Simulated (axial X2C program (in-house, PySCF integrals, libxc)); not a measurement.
## Which molecule has these constants?

Calculated with an in-house all-electron X2C program for linear molecules (integrals from PySCF), spin-free (one-electron X2C) or two-component (2c: spin–orbit coupling with atomic mean-field Coulomb and Gaunt terms, which also bring small scalar terms), in Dyall basis sets with cores contracted in-house; open shells are unrestricted.

A two-component PBE0 calculation in a Dyall 3-zeta basis gave Re = 1.921 Å, ωe = 622.4 cm⁻¹, De = 1.63 eV, Ω = 0.

Problem. Which molecule is it?
A. IO⁻
B. OF⁻
C. AtO⁻

Solution. A. The others have AtO⁻ 2.036 Å and 553.8 cm⁻¹ (Ω = 0); OF⁻ 1.485 Å and 846.4 cm⁻¹ (Ω = 0).

Each entry is the lowest single determinant of a limited PBE0 search at one distance. De goes to single-determinant-based atoms at the same level (for ions the charge split of lowest energy) and is withheld (n/a) where an atom does not fit its ground term or J level. Main or longest-lived isotopes. Some light 2c atoms are not at their ground J level, so De misses part of their lowering (0.04 eV or less). The functionals have no current term, which raises determinants with orbital currents.

Run times: 3 timed runs behind this (inputs of 2 atoms) took 2.2 to 9.5 s of wall time each, on one thread of Arm Neoverse V1 (where recorded). Some hosts were shared with other jobs.
